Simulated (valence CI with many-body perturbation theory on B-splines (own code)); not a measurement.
## Which ion has this spectrum?

A relativistic CI+MBPT calculation for an atom or ion with 23 electrons gives these levels (eV):

```tsv
J	Parity	E	g
5/2	even	0.00	1.22
5/2	even	154.66	1.31
7/2	even	168.19	1.16
11/2	even	168.72	1.08
3/2	even	171.49	1.11
9/2	even	177.01	1.12
5/2	even	182.74	1.11
7/2	even	187.82	1.05
1/2	even	189.77	1.71
3/2	even	212.97	0.80
5/2	even	321.41	1.33
11/2	even	331.94	1.09
7/2	even	332.61	1.20
9/2	even	334.87	1.13
```

The energies are calculated, and their last digits are not significant.

Question: Which is it?
A. Fr64+
B. Pa68+
C. Rn63+
D. Ac66+

Answer: D. Ac66+, ground level (3d3/2^4 3d5/2) J=5/2.

Run time: the calculation behind this took 43 s on one thread of Intel Xeon at 2.3 GHz. The host was shared, so the time is rough.
